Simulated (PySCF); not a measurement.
Molfile (atoms numbered from 1):
```
C6H15GaO
     RDKit          3D

 23 23  0  0  0  0  0  0  0  0999 V2000
   -2.4739    1.1821    0.0773 C   0  0  0  0  0  0  0  0  0  0  0  0
   -1.4382    0.3777   -0.6902 C   0  0  0  0  0  0  0  0  0  0  0  0
   -0.7956   -0.7504    0.1173 C   0  0  1  0  0  0  0  0  0  0  0  0
    0.1792   -1.5981   -0.7373 C   0  0  0  0  0  0  0  0  0  0  0  0
    1.5370   -1.4396   -0.0576 C   0  0  0  0  0  0  0  0  0  0  0  0
    1.4232   -0.2464    0.7177 O   0  0  0  0  0  0  0  0  0  0  0  0
    2.3547    1.5218    0.0030 Ga  0  0  0  0  0  4  0  0  0  0  0  0
    0.1006   -0.2452    1.2531 C   0  0  0  0  0  0  0  0  0  0  0  0
   -2.0385    1.6853    0.9549 H   0  0  0  0  0  0  0  0  0  0  0  0
   -3.2964    0.5412    0.4347 H   0  0  0  0  0  0  0  0  0  0  0  0
   -2.9143    1.9661   -0.5560 H   0  0  0  0  0  0  0  0  0  0  0  0
   -0.6412    1.0425   -1.0669 H   0  0  0  0  0  0  0  0  0  0  0  0
   -1.9081   -0.0667   -1.5840 H   0  0  0  0  0  0  0  0  0  0  0  0
   -1.5936   -1.3834    0.5388 H   0  0  0  0  0  0  0  0  0  0  0  0
    0.2152   -1.2057   -1.7639 H   0  0  0  0  0  0  0  0  0  0  0  0
   -0.1196   -2.6539   -0.7951 H   0  0  0  0  0  0  0  0  0  0  0  0
    1.7606   -2.2753    0.6274 H   0  0  0  0  0  0  0  0  0  0  0  0
    2.3805   -1.3116   -0.7484 H   0  0  0  0  0  0  0  0  0  0  0  0
    1.4624    2.5366    0.8261 H   0  0  0  0  0  0  0  0  0  0  0  0
    2.0083    1.3110   -1.5325 H   0  0  0  0  0  0  0  0  0  0  0  0
    3.8353    1.2279    0.4638 H   0  0  0  0  0  0  0  0  0  0  0  0
    0.0821   -0.9229    2.1238 H   0  0  0  0  0  0  0  0  0  0  0  0
   -0.1172    0.7758    1.5911 H   0  0  0  0  0  0  0  0  0  0  0  0
  1  2  1  0
  2  3  1  0
  3  4  1  0
  4  5  1  0
  5  6  1  0
  6  7  1  0
  6  8  1  0
  8  3  1  0
  1  9  1  0
  1 10  1  0
  1 11  1  0
  2 12  1  0
  2 13  1  0
  3 14  1  1
  4 15  1  0
  4 16  1  0
  5 17  1  0
  5 18  1  0
  7 19  1  0
  7 20  1  0
  7 21  1  0
  8 22  1  0
  8 23  1  0
M  CHG  2   6   1   7  -1
M  END
```

Geometry: PBE0-D3(BJ)/def2-SVP; GIAO absolute shieldings from PySCF 2.14.0 with density-fitted response routines, gas phase, non-relativistic, averaged over equivalent atoms.

At wB97X-D/pcSseg-1 (235 basis functions, 79 s wall time on 1 thread of an Arm Neoverse V2, shared host):
```
      atoms  σ (ppm)
         C8    108.7
         C5    112.4
         C3    143.5
         C4    151.2
         C2    153.8
         C1    169.6
         O6    283.3
        Ga7   1418.2
H19/H20/H21    26.71
        H23    27.26
        H18    27.31
        H17    28.08
        H22    28.10
        H16    29.44
        H14    29.69
        H12    29.70
        H15    29.79
        H13    30.19
 H9/H10/H11    30.38
```

Problem. Estimate the result of repeating the calculation with PBE0/pcSseg-1.

Solution. 
```
      atoms  σ at PBE0/pcSseg-1  change
         C8               108.5    -0.2
         C5               112.1    -0.3
         C3               142.6    -0.9
         C4               151.0    -0.2
         C2               153.2    -0.6
         C1               169.5    -0.1
         O6               278.1    -5.2
        Ga7              1420.5    +2.3
H19/H20/H21               26.56   -0.15
        H23               27.11   -0.15
        H18               27.16   -0.15
        H17               27.96   -0.12
        H22               27.98   -0.12
        H16               29.30   -0.14
        H14               29.52   -0.17
        H12               29.54   -0.16
        H15               29.66   -0.13
        H13               30.04   -0.15
 H9/H10/H11               30.28   -0.10
```

The largest change is at O6 (donor oxygen of a Lewis adduct). Cost: 235 basis functions, 73 s wall time on 1 thread of an Arm Neoverse V2, shared host. The order of the carbon signals is the same at both levels.

Relativistic effects, spin–orbit coupling among them, are left out; they matter for Ga and for the light atoms bonded to it.
